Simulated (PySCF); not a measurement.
Work out the structure from these simulated measurements.

Elements present: C, H, N, O and Si. Monoisotopic mass: 159.0172 u.

- 13C NMR: chemical shifts (computed TMS as zero) by class: 155.2 (1 C), 121.5 (1 C), 99.2 (1 C), 7.6 (1 C) ppm [GIAO PBE0/pcSseg-1]
- NMR, other nuclei: isotropic shieldings of nuclei other than C and H, by class: -31 (1 N), 176 (1 O), 270 (1 O), 367 (1 Si), 475 (1 Si) ppm [GIAO PBE0/pcSseg-1]
- 1H NMR: chemical shifts (computed TMS as zero) by class: 6.63 (1 H), 4.89 (1 H), 4.57 (1 H), 3.80 (1 H), 3.43 (3 H), 1.66 (1 H), 1.39 (1 H) ppm [GIAO PBE0/pcSseg-1]
- Rotational structure: rotational constants A, B, C: 1.436, 0.875, 0.662 GHz [GFN2-xTB]
- Dipole: 3.11 D [PBE0/pcSseg-1]

The electronic properties come from PySCF, for the isolated species, density fitting. Levels stand in brackets. Geometry: GFN2-xTB, one conformer, isolated molecule. GFN2-xTB frequencies show an imaginary mode (38i cm⁻¹), so this geometry is no minimum at that level. Each NMR value is the plain mean over a class of atoms that symmetry, rotation or inversion makes alike.

Q: Which formula fits the mass and the elements?

A: C4H9NO2Si2 (calculated 159.0172). No other formula that holds each of these elements comes within 0.0003 u with a fitting electron parity and a possible valence count.

Q: Give a SMILES that accounts for the data.

A: Numbering: `[CH2:1]=[CH:2][O:3][Si@:4]([OH:5])([SiH3:6])[CH2:7][C:8]#[N:9]`. Its formula, C4H9NO2Si2, gives 3 degrees of unsaturation: 0 rings and 3 π bonds in the structure found. 4 carbons fall into 4 classes; from least to most shielded: vinylic carbon bearing oxygen [C2] (155.2 ppm), nitrile carbon [C8] (121.5 ppm), terminal =CH2 carbon [C1] (99.2 ppm), sp3 carbon bound to silicon [C7] (7.6 ppm). Hydrogen classes from least to most shielded: 1 H on a vinylic carbon bearing oxygen, C2 (6.63 ppm), 1 H on a terminal =CH2 carbon, C1 (4.89 ppm), 1 H on a terminal =CH2 carbon, C1 (4.57 ppm), 1 H on a silanol oxygen, O5 (3.80 ppm), 3 H on an SiH3 silicon, Si6 (3.43 ppm, a mean of values up to 0.5 ppm apart in this geometry), 1 H on an sp3 carbon bound to silicon, C7 (1.66 ppm), 1 H on an sp3 carbon bound to silicon, C7 (1.39 ppm). The other shieldings belong to: -31 ppm, nitrile nitrogen [N9]; 176 ppm, silyl ether oxygen [O3]; 270 ppm, silanol oxygen [O5]; 367 ppm, oxygen-bound silicon [Si4]; 475 ppm, SiH3 silicon [Si6]. The optimised geometry has point group C1 and is an asymmetric top. Structure: `C=CO[Si@](O)([SiH3])CC#N`. Computed isomers that give other values at the same levels: `[SiH3]OCc1cnoc1[SiH3]` (13C chemical shifts (computed TMS as zero) by class: 171.1 (1 C), 148.8 (1 C), 136.5 (1 C), 64.3 (1 C) ppm); `C=C[C@@H](O[SiH3])O[SiH2]C#N` (13C chemical shifts (computed TMS as zero) by class: 146.3 (1 C), 127.1 (1 C), 124.6 (1 C), 100.8 (1 C) ppm); `O[Si@H](O[SiH3])n1cccc1` (13C chemical shifts (computed TMS as zero) by class: 124.0 (2 C), 117.5 (2 C) ppm). The assignments are read from this structure; whether some other isomer fits the data as well wasn't checked. The mirror image fits equally.

Shape of the structure used: `[CH2:1]=[CH:2][O:3][Si@:4]([OH:5])([SiH3:6])[CH2:7][C:8]#[N:9]`: C1–C2–O3–Si4 -7°, C2–O3–Si4–O5 61°, O3–Si4–C7–C8 -87°, H–O5–Si4–O3 63°.

Timing: 4 timed runs behind this (PBE0/pcSseg-1 NMR shielding; inputs of 18 atoms) needed 30 to 79 s of wall time each, on one thread of various Arm Neoverse and Intel Xeon processors. The hosts were shared with other jobs.
